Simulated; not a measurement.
Values are calculated unless marked as measured or tabulated.
Al, 13 electrons, occupied as [Ne] 3s2 3p1.

Code: a radial shooting solver on a logarithmic mesh with Libxc functionals. Model: non-relativistic Kohn-Sham, TPSS, spin-unpolarised, spherical densities, point nucleus; meta-GGA in the generalised Kohn-Sham scheme.

Energy parts (hartree):
| part | energy |
|---|---|
| total | -242.37330 |
| kinetic | 241.97679 |
| electron-nucleus | -578.61941 |
| Hartree | 112.81728 |
| exchange-correlation | -18.54796 |

Orbitals (lengths in bohr, moments of r in powers of bohr; r(90%) holds 90 % of the orbital's charge):
orbital  occ.  eigenvalue (hartree)    <r^2>   <1/r>  r(90%)
1s          2             -55.64680  0.01950   12.58   0.215
2s          2              -4.01039   0.4694   2.333   0.989
2p          6              -2.57900   0.4621   2.207    1.02
3s          2              -0.28764    7.635  0.5208    3.91
3p          1              -0.09906    14.15  0.3893    5.46

The highest occupied level is 3p at -2.695 eV. The density falls to 0.001 e/bohr^3 at r = 4.54 bohr.

Run on one thread of a shared host, so times are rough (Arm Neoverse N1): 0.11 s of CPU time, 0.11 s wall, 13 iterations on 2597 mesh points.
